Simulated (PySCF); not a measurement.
Atom-mapped SMILES (the numbers label the heavy atoms): `[OH:1][c:2]1[cH:3][cH:4][cH:5][cH:6][c:7]1[F:8]`. Hydrogens are named by the atom that carries them.

GIAO PBE0/pcSseg-1 shifts (PySCF 2.14.0 with density-fitted response routines, gas phase, non-relativistic, equivalent atoms averaged), each against references optimised in the same way as the molecule (H2O, TMS, CFCl3).

On the GFN2-xTB geometry: O1 100.1, C7 160.0, C2 152.1, C4 130.5, C5 124.5, C3 122.3, C6 121.3, F8 -161.3, H(C6) 7.39, H(C4) 7.36, H(C3) 7.33, H(C5) 7.06, H(O1) 5.11 ppm.

**Question.** What changes on the PBE0-D3(BJ)/def2-SVP geometry?

**Answer.** 
| atoms | δ (ppm) | change |
| --- | --- | --- |
| O1 | 98.2 | -1.9 |
| C7 | 156.8 | -3.2 |
| C2 | 150.6 | -1.5 |
| C4 | 130.5 | +0.0 |
| C5 | 123.9 | -0.6 |
| C3 | 120.9 | -1.4 |
| C6 | 119.9 | -1.4 |
| F8 | -158.5 | +2.8 |
| H(C6) | 7.16 | -0.23 |
| H(C4) | 7.17 | -0.19 |
| H(C3) | 7.12 | -0.21 |
| H(C5) | 6.88 | -0.18 |
| H(O1) | 4.72 | -0.39 |

Unscaled 19F shifts against computed CFCl3 carry errors that often reach 10 to 50 ppm.

Bonds between heavy atoms that differ most (equivalent bonds averaged): C7–F8 1.363 → 1.346 Å, C3–C4 1.383 → 1.394 Å, C5–C6 1.385 → 1.396 Å, C4–C5 1.385 → 1.394 Å, O1–C2 1.354 → 1.345 Å. Mean change of bonds to hydrogen: O–H -0.001 Å, C–H +0.013 Å.

Timing: of two timed runs behind this (PBE0/pcSseg-1 NMR shielding; inputs of 13 atoms), the shorter needed 16 s of wall time and the longer 17 s, on one thread (processor not recorded).
